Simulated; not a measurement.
Program: an electronic-structure code. Geometries: PBE0-D4/def2-TZVP. ΔE: electronic, gas phase. CBS: MP2 limit from def2 TZ/QZ plus the TZ coupled-cluster correction, frozen cores. This one scheme is used for every species. Double bonds are as drawn, so ΔE can hold a change between cis and trans. Functionals use def2-TZVPP. B3LYP here is the variant with VWN-RPA as its local correlation; programs differ in this. For Br outer-core shells are correlated without core-valence functions, which leaves a few kJ/mol of doubt a bond. Scalar relativity is left out up to krypton. Each species was taken in one conformer, which may not be the lowest.

`FC/C=C/[SiH3]` + HBr → `FC/C=C/Br` + SiH₄  (substitution at a C–Si bond)

```
 level  ΔE (kJ/mol)
B2PLYP         50.5
 B3LYP         49.4
```

Q: What does CCSD(T)/CBS give? (An estimate is asked.)

A: Computed: +55.2 kJ/mol. The listed levels differ from it by -4.7, -5.8 kJ/mol.

Largest T1 diagnostic among the species: 0.011.

Leaving LDA and LC-ωPBE aside and taking each functional with its dispersion term where it has one, the values, not all of them listed here, spread over 10.7 kJ/mol, from BLYP-D4 to r2SCAN0-D4. LDA lies +6.7 kJ/mol from PBE without D4. From BLYP to BHLYP (50 % exact exchange), in def2-TZVPP and without D4, ΔE moves by +11.5 kJ/mol.

CCSD(T)/CBS has its own doubt, a few kJ/mol and more with outer-core shells, so smaller differences from it don't rank the levels.

Wall-clock times of runs on species here (2 to 12 atoms): BLYP-D4/def2-TZVPP single point (4 runs), 0.44 to 2 s each; LC-wPBE/def2-TZVPP single point (3 runs), 0.55 to 2.7 s each; PBE0-D4/def2-TZVP relaxation (4 runs), 2 to 31 s each; CCSD(T)/def2-TZVPP single point (4 runs), 0.89 s to 2.8 min each. They ran on 2 to 4 threads of various AMD EPYC and Arm Neoverse processors (where recorded). Some hosts were shared with other jobs. The program was a development build.
